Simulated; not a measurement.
All-electron atom: Rn LI in [Kr] (the NIST ground configuration). All-electron calculation, non-relativistic Kohn-Sham, TPSS, spin-polarised, spherical densities, point nucleus; meta-GGA in the generalised Kohn-Sham scheme; relativity is left out, which matters for an element this heavy. Program: a radial shooting solver on a logarithmic mesh with Libxc functionals.

Unscreened Slater integrals over Kohn-Sham orbitals (cm^-1). They are taken over the spin-up orbitals.

F0(4p,4p): 563170
F2(4p,4p): 293830
F0(4p,4s): 558990
G1(4p,4s): 374960
F0(4p,3d): 714940
F2(4p,3d): 204820
G1(4p,3d): 65932
G3(4p,3d): 66731
F0(4s,4s): 555330
F0(4s,3d): 702980
G2(4s,3d): 62183
F0(3d,3d): 1328700
F2(3d,3d): 685650
F4(3d,3d): 443180

Time and hardware: the calculation behind this took 0.16 s of wall time on one thread (processor not recorded).
